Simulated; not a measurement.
Reactions of CH$_{4}$AlFO (`C[O][AlH][F]`).

Calculated with an electronic-structure code (gas phase, PBE0-D4/def2-TZVP geometries, no zero-point term in ΔE). CCSD(T)/CBS adds triple-zeta CCSD(T) − MP2 to the extrapolated MP2 energy (def2 sets, frozen cores). This one scheme is used for every species. def2 core potentials past Kr. For Br, Ge, In outer-core shells are correlated without core-valence functions, which leaves a few kJ/mol of doubt a bond. Scalar relativity is left out up to krypton. Each species was taken in one conformer, which may not be the lowest.

(1) Order these by ΔE at CCSD(T)/CBS, lowest first. (Estimate.)
A. `C[O][AlH][F]` + `[CH3][In]([Cl])[Br]` → `C[O][Al]([F])[Cl]` + `[CH3][InH][Br]`
B. `C[O][AlH][F]` + H₂ → `[F][AlH2]` + CH₃OH
C. `C[O][AlH][F]` + `CN[SiH3]` → `C[N]([SiH3])[AlH][F]` + CH₃OH
D. `C[O][AlH][F]` + `O[SiH](F)O[SiH2]F` → `C[O][Al]([OH])[F]` + `F[SiH2]O[SiH2]F`
E. `C[O][AlH][F]` + `C[Si]SC` → `C[S][AlH][F]` + `CO[Si]C`
F. `C[O][AlH][F]` + `[OH][GeH]([F])[S][SiH3]` → `C[O][AlH][S][SiH3]` + `[OH][GeH]([F])[F]`
G. `C[O][AlH][F]` + `BO` → `O[BH][AlH][F]` + CH₃OH
H. `C[O][AlH][F]` + `N[SiH](Br)C=O` → `C[O][Al]([F])[Br]` + `N[SiH2]C=O`

Largest T1 diagnostic: 0.014, for `O[BH][AlH][F]`.

Results:

(1) H (-0.45 eV), A (-0.31 eV), D (-0.07 eV), E (+0.18 eV), C (+0.39 eV), F (+0.58 eV), B (+1.27 eV), G (+1.85 eV).

Wall-clock times of runs on species here (2 to 12 atoms): PBE0-D4/def2-TZVP relaxation (23 runs), 0.15 s to 2 min each on 2 to 4 threads, plus one NVIDIA H100 GPU for one of the runs; PBE0-D4/def2-TZVP vibrational analysis (18 runs), 0.15 s to 4 min each on 2 to 4 threads. They ran on various AMD EPYC and Arm Neoverse processors (where recorded). Some hosts and some GPUs were shared with other jobs. The program was a development build.
